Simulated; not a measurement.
Relaxation of CH7ClSi2 (intended: SMILES C[SiH2][SiH2]Cl; bond C1-Si2 stretched by 1.4 A). Method: B3LYP (VWN5)/def2-TZVP, restricted.

Input:
```yaml
crystal:
  periodic: [false, false, false]
  atoms:
    - { symbol: C, position_ang: [-2.0465, -1.4091, 0.141] }
    - { symbol: Si, position_ang: [-0.0847, 1.1634, -0.3081] }
    - { symbol: Si, position_ang: [2.0125, 0.5863, 0.1943] }
    - { symbol: Cl, position_ang: [2.6065, -1.0004, -1.0353] }
    - { symbol: H, position_ang: [-1.9925, -1.7342, 1.2002] }
    - { symbol: H, position_ang: [-3.0898, -1.1255, -0.1068] }
    - { symbol: H, position_ang: [-1.7221, -2.2403, -0.5182] }
    - { symbol: H, position_ang: [-0.151, 1.5902, -1.7134] }
    - { symbol: H, position_ang: [-0.5129, 2.2662, 0.5648] }
    - { symbol: H, position_ang: [2.0779, 0.1669, 1.6021] }
    - { symbol: H, position_ang: [2.9027, 1.7367, -0.0206] }
basis:
  gaussian: { orbitals: def2-TZVP }
hamiltonian:
  xc: b3lyp5
magnetization:
  spin_polarized: false
relax:
  f_tol: 0.004
  max_steps: 150
  escape_saddle: false
```

Output:

```
[...]
mean field: 0.94 GiB planned
mean field -29427.65946598 eV, -1081.4465385909 hartree, gradient 9.0e-6 eV, S^2 0.000000; 0 other end points of the search recorded, 0 dependent functions left out
the calculation of the forces begins
reference -29427.65977063 eV, -1081.4465497865 hartree; 29, 29 occupied and 155, 155 virtual orbitals, 1273 factors
relax step   7: F+E_penalty+E_count = -29427.65946598 eV  Δ(F+E_penalty+E_count) = -4.739e-2 eV  max|allowed force component| = 2.190e-1 eV/Å  Δτ_max = 0.1279 Å  (29 SCF iters, accepted)
these checks for a lower state are left out or cut short: starts, cluster_reference, orbital_swaps, neighbouring_geometries, increment
integrals: 0.11 GiB planned
1273 factors; their error is unknown
mean field: 0.94 GiB planned
mean field evaluation 64: about -29427.5999 eV, gradient 6.0e-3 eV
mean field -29427.67234935 eV, -1081.4470120459 hartree, gradient 6.7e-6 eV, S^2 0.000000; 0 other end points of the search recorded, 0 dependent functions left out
the calculation of the forces begins
reference -29427.67265352 eV, -1081.4470232237 hartree; 29, 29 occupied and 155, 155 virtual orbitals, 1273 factors
relax step   8: F+E_penalty+E_count = -29427.67234935 eV  Δ(F+E_penalty+E_count) = -1.288e-2 eV  max|allowed force component| = 7.643e-2 eV/Å  Δτ_max = 0.0582 Å  (30 SCF iters, accepted)
these checks for a lower state are left out or cut short: starts, cluster_reference, orbital_swaps, neighbouring_geometries, increment
integrals: 0.11 GiB planned
1273 factors; their error is unknown
mean field: 0.94 GiB planned
mean field -29427.67539318 eV, -1081.4471239044 hartree, gradient 7.2e-6 eV, S^2 0.000000; 0 other end points of the search recorded, 0 dependent functions left out
the calculation of the forces begins
reference -29427.67569703 eV, -1081.4471350708 hartree; 29, 29 occupied and 155, 155 virtual orbitals, 1273 factors
relax step   9: F+E_penalty+E_count = -29427.67539318 eV  Δ(F+E_penalty+E_count) = -3.044e-3 eV  max|allowed force component| = 1.750e-2 eV/Å  Δτ_max = 0.0431 Å  (29 SCF iters, accepted)
these checks for a lower state are left out or cut short: starts, cluster_reference, orbital_swaps, neighbouring_geometries, increment
integrals: 0.11 GiB planned
1273 factors; their error is unknown
mean field: 0.94 GiB planned
mean field -29427.67626573 eV, -1081.4471559703 hartree, gradient 7.0e-6 eV, S^2 0.000000; 0 other end points of the search recorded, 0 dependent functions left out
the calculation of the forces begins
reference -29427.67656908 eV, -1081.4471671182 hartree; 29, 29 occupied and 155, 155 virtual orbitals, 1273 factors
relax step  10: F+E_penalty+E_count = -29427.67626573 eV  Δ(F+E_penalty+E_count) = -8.726e-4 eV  max|allowed force component| = 2.587e-2 eV/Å  Δτ_max = 0.0404 Å  (30 SCF iters, accepted)
these checks for a lower state are left out or cut short: starts, cluster_reference, orbital_swaps, neighbouring_geometries, increment
integrals: 0.11 GiB planned
1273 factors; their error is unknown
mean field: 0.95 GiB planned
mean field -29427.67634255 eV, -1081.4471587933 hartree, gradient 1.6e-5 eV, S^2 0.000000; 0 other end points of the search recorded, 0 dependent functions left out
the calculation of the forces begins
reference -29427.67664588 eV, -1081.4471699404 hartree; 29, 29 occupied and 155, 155 virtual orbitals, 1273 factors
relax step  11: F+E_penalty+E_count = -29427.67634255 eV  Δ(F+E_penalty+E_count) = -7.682e-5 eV  max|allowed force component| = 5.586e-3 eV/Å  Δτ_max = 0.0049 Å  (22 SCF iters, accepted)
these checks for a lower state are left out or cut short: starts, cluster_reference, orbital_swaps, neighbouring_geometries, increment
integrals: 0.11 GiB planned
1273 factors; their error is unknown
mean field: 0.94 GiB planned
mean field evaluation 96: about -29427.6765 eV, gradient 6.4e-6 eV
mean field -29427.67646009 eV, -1081.4471631127 hartree, gradient 6.4e-6 eV, S^2 0.000000; 0 other end points of the search recorded, 0 dependent functions left out
the calculation of the forces begins
reference -29427.67676346 eV, -1081.4471742615 hartree; 29, 29 occupied and 155, 155 virtual orbitals, 1273 factors
relax step  12: F+E_penalty+E_count = -29427.67646009 eV  Δ(F+E_penalty+E_count) = -1.175e-4 eV  max|allowed force component| = 4.399e-3 eV/Å  Δτ_max = 0.0176 Å  (29 SCF iters, accepted)
these checks for a lower state are left out or cut short: starts, cluster_reference, orbital_swaps, neighbouring_geometries, increment
integrals: 0.11 GiB planned
1273 factors; their error is unknown
mean field: 0.94 GiB planned
mean field -29427.67651326 eV, -1081.4471650667 hartree, gradient 6.4e-6 eV, S^2 0.000000; 0 other end points of the search recorded, 0 dependent functions left out
the calculation of the forces begins
reference -29427.67681671 eV, -1081.4471762185 hartree; 29, 29 occupied and 155, 155 virtual orbitals, 1273 factors
relax step  13: F+E_penalty+E_count = -29427.67651326 eV  Δ(F+E_penalty+E_count) = -5.317e-5 eV  max|allowed force component| = 4.585e-3 eV/Å  Δτ_max = 0.0198 Å  (29 SCF iters, accepted)
these checks for a lower state are left out or cut short: starts, cluster_reference, orbital_swaps, neighbouring_geometries, increment
integrals: 0.11 GiB planned
1273 factors; their error is unknown
mean field: 0.94 GiB planned
mean field -29427.67652945 eV, -1081.4471656618 hartree, gradient 6.5e-6 eV, S^2 0.000000; 0 other end points of the search recorded, 0 dependent functions left out
the calculation of the forces begins
reference -29427.67683297 eV, -1081.4471768157 hartree; 29, 29 occupied and 155, 155 virtual orbitals, 1273 factors
relax step  14: F+E_penalty+E_count = -29427.67652945 eV  Δ(F+E_penalty+E_count) = -1.619e-5 eV  max|allowed force component| = 3.904e-3 eV/Å  Δτ_max = 0.0081 Å  (30 SCF iters, accepted)
these checks for a lower state are left out or cut short: starts, cluster_reference, orbital_swaps, neighbouring_geometries, increment
integrals: 0.11 GiB planned
1273 factors; their error is unknown
mean field: 0.95 GiB planned
mean field -29427.67653135 eV, -1081.4471657317 hartree, gradient 6.5e-6 eV, S^2 0.000000; 0 other end points of the search recorded, 0 dependent functions left out
the calculation of the forces begins
reference -29427.67683494 eV, -1081.4471768881 hartree; 29, 29 occupied and 155, 155 virtual orbitals, 1273 factors
relax step  15: F+E_penalty+E_count = -29427.67653135 eV  Δ(F+E_penalty+E_count) = -1.902e-6 eV  max|allowed force component| = 4.152e-3 eV/Å  Δτ_max = 0.0080 Å  (31 SCF iters, accepted)
these checks for a lower state are left out or cut short: starts, cluster_reference, orbital_swaps, neighbouring_geometries, increment
integrals: 0.11 GiB planned
1273 factors; their error is unknown
mean field: 0.95 GiB planned
mean field -29427.67653766 eV, -1081.4471659634 hartree, gradient 2.2e-5 eV, S^2 0.000000; 0 other end points of the search recorded, 0 dependent functions left out
the calculation of the forces begins
reference -29427.67684122 eV, -1081.4471771189 hartree; 29, 29 occupied and 155, 155 virtual orbitals, 1273 factors
relax step  16: F+E_penalty+E_count = -29427.67653766 eV  Δ(F+E_penalty+E_count) = -6.304e-6 eV  max|allowed force component| = 1.592e-3 eV/Å  Δτ_max = 0.0022 Å  (22 SCF iters, accepted)
integrals: 0.11 GiB planned
1273 factors; their error is unknown
mean field: 0.95 GiB planned
mean field evaluation 128: about -29427.4812 eV, gradient 6.2e0 eV
mean field -29427.67653766 eV, -1081.4471659634 hartree, gradient 2.1e-5 eV, S^2 0.000000; 1 other end points of the search recorded, 0 dependent functions left out
the calculation of the forces begins
reference -29427.67684122 eV, -1081.4471771189 hartree; 29, 29 occupied and 155, 155 virtual orbitals, 1273 factors
Total energy: -29427.67684122 eV, -1081.4471771189 hartree
Atom 0 at    -1.524523    -0.858525     0.046934 Å, force    -0.000423    -0.000972    -0.001592 eV/Å
Atom 1 at    -0.511979     0.703376    -0.228575 Å, force    -0.000131     0.000652     0.000714 eV/Å
Atom 2 at     1.770929     0.367371     0.230993 Å, force    -0.000249    -0.000465    -0.000353 eV/Å
Atom 3 at     2.497299    -1.189820    -0.953468 Å, force     0.000286     0.000286    -0.000242 eV/Å
Atom 4 at    -1.467417    -1.186257     1.086686 Å, force     0.000138     0.000170     0.000622 eV/Å
Atom 5 at    -2.574444    -0.680352    -0.194859 Å, force     0.000901     0.000133     0.000484 eV/Å
Atom 6 at    -1.163333    -1.671521    -0.585431 Å, force    -0.000507     0.000259     0.000277 eV/Å
Atom 7 at    -0.636242     1.168206    -1.633827 Å, force     0.000480    -0.000057     0.000157 eV/Å
Atom 8 at    -0.987295     1.799619     0.658009 Å, force    -0.000463     0.000050    -0.000199 eV/Å
Atom 9 at     2.009043    -0.018552     1.642819 Å, force    -0.000056     0.000534     0.000034 eV/Å
Atom 10 at     2.588063     1.566656    -0.069279 Å, force     0.000023    -0.000591     0.000098 eV/Å
Dipole moment:    -0.298498     0.088098     0.161566 e Å
```

Vibrations at the relaxed geometry, end of the output:

```
Atom 3 at     2.497299    -1.189820    -0.953469 Å, force     0.000128     0.000249    -0.000200 eV/Å
Atom 4 at    -1.467417    -1.186257     1.086686 Å, force     0.000216     0.000152     0.000589 eV/Å
Atom 5 at    -2.574444    -0.680352    -0.194859 Å, force     0.000921     0.000155     0.000476 eV/Å
Atom 6 at    -1.163333    -1.671522    -0.585431 Å, force    -0.000400     0.000280     0.000332 eV/Å
Atom 7 at    -0.636242     1.168206    -1.633827 Å, force     0.000459    -0.000043     0.000175 eV/Å
Atom 8 at    -0.987295     1.799619     0.658009 Å, force    -0.000449     0.000044    -0.000184 eV/Å
Atom 9 at     2.009043    -0.018552     1.642819 Å, force    -0.000029     0.000518     0.000048 eV/Å
Atom 10 at     2.588063     1.566656    -0.069279 Å, force     0.000043    -0.000611     0.000147 eV/Å
Dipole moment:    -0.298495     0.088086     0.161563 e Å
Vibrations: 48.31 95.38 153.17 181.51 387.20 408.92 491.42 521.13 620.17 669.79 687.52 738.18 815.79 890.36 898.06 939.74 957.25 1292.90 1461.72 1463.26 2193.05 2208.05 2214.79 2225.22 3032.99 3103.97 3108.79 cm⁻¹, zero-point energy 1.971886 eV
```

Outcome: the intended bonds are there; minimum. Bonds are judged by distance (1.2 times the sum of covalent radii, 1.32 for bridging hydrogen, 1.5 where pieces are held stiffly; atoms across a flat four-ring of two O, N, S or halogen bridges, and doubly bridged s-block atoms, are not joined).
